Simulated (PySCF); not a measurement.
Cm⁷⁶⁺: ionisation energy

Cm⁷⁶⁺ [Ar] 3d2 [3d3/2^2, M_J = 2] → Cm⁷⁷⁺ [Ar] 3d1 [3d3/2^1, M_J = 3/2], as a difference of total energies. All numbers are calculated (PySCF 2.14, the two-component X2C-1e Hamiltonian, in an uncontracted even-tempered set (15 s from 30 bohr⁻², ratio 2.8; 13 p from 39 bohr⁻², ratio 2.8; 8 d from 39 bohr⁻², ratio 2.8; 3 f from 120 bohr⁻², ratio 3)). Correlated levels: [Ne] frozen; the 72 highest virtual spinors dropped. "Screened" scales the spin-orbit matrix elements by Boettger's factors to mimic the two-electron term; Breit and QED terms are absent.

```csv
method,ionisation energy (eV)
GHF (spin-free),9885.5
GMP2 (spin-free),9885.0
GHF (screened spin-orbit),10031.5
GMP2 (screened spin-orbit),10031.4
```

Breit and QED terms and the two-electron picture change are absent.

The spin-free rows relax to the high-spin LS determinant and lack the spin-orbit shift.

The labels give the starting determinants; with spin-orbit coupling the two ends relaxed to ⟨J²⟩ = 6.00, ⟨L²⟩ = 10.13, ⟨S²⟩ = 1.65 and ⟨J²⟩ = 3.75, ⟨L²⟩ = 6.20, ⟨S²⟩ = 0.95.

For comparison: 10020 ± 110 eV (theoretical estimate listed by NIST; NIST Atomic Spectra Database, ionization energies).
